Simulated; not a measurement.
Kinetic energies: the exact non-interacting value of the Kohn-Sham orbitals and orbital-free approximations, in hartree. Species: Zn [Ar] 3d10 4s2; Nd19+ [Kr] 4d5; Co4+ [Ar] 3d5; Tl3+ [Xe] 4f14 5d10; Rb [Kr] 5s1. All-electron calculation, non-relativistic Kohn-Sham, r2SCAN, spin-polarised, spherical densities, point nucleus; meta-GGA in the generalised Kohn-Sham scheme. Program: a radial shooting solver on a logarithmic mesh with Libxc functionals. Every spin shell is full or empty, so the densities are truly spherical. Functionals are evaluated on that one density, not self-consistently.

functional           Zn    Nd19+     Co4+     Tl3+       Rb
exact           1778.17  9144.28  1377.74  18960.0  2938.53
Thomas-Fermi     1665.6   8675.3   1288.8    18089   2768.1
von Weizsacker   878.03   3652.9   711.68   6687.8   1350.2
TF + vW          2543.6    12328   2000.5    24777   4118.3
TF + vW/5        1841.2   9405.9   1431.1    19427   3038.2
LC94             1776.7   9147.9   1378.1    18965   2940.5
APBEK            1778.3   9151.9   1379.4    18970   2942.7
revAPBEK         1782.6   9167.2   1383.1    18996   2948.9
Perdew 92        1763.3   9082.0   1368.0    18834   2918.4
Thakkar          1768.8   9085.5   1372.6    18813   2924.9
LKT              2193.9    10821   1720.9    21967   3572.8
PG1              2107.5    10461   1651.4    21304   3439.5
DePristo-Kress   1775.2   9132.1   1377.1    18924   2937.0

Run times: 5 timed runs behind this needed 0.15 to 0.27 s of wall time each (median 0.19 s), on one thread (processor not recorded).
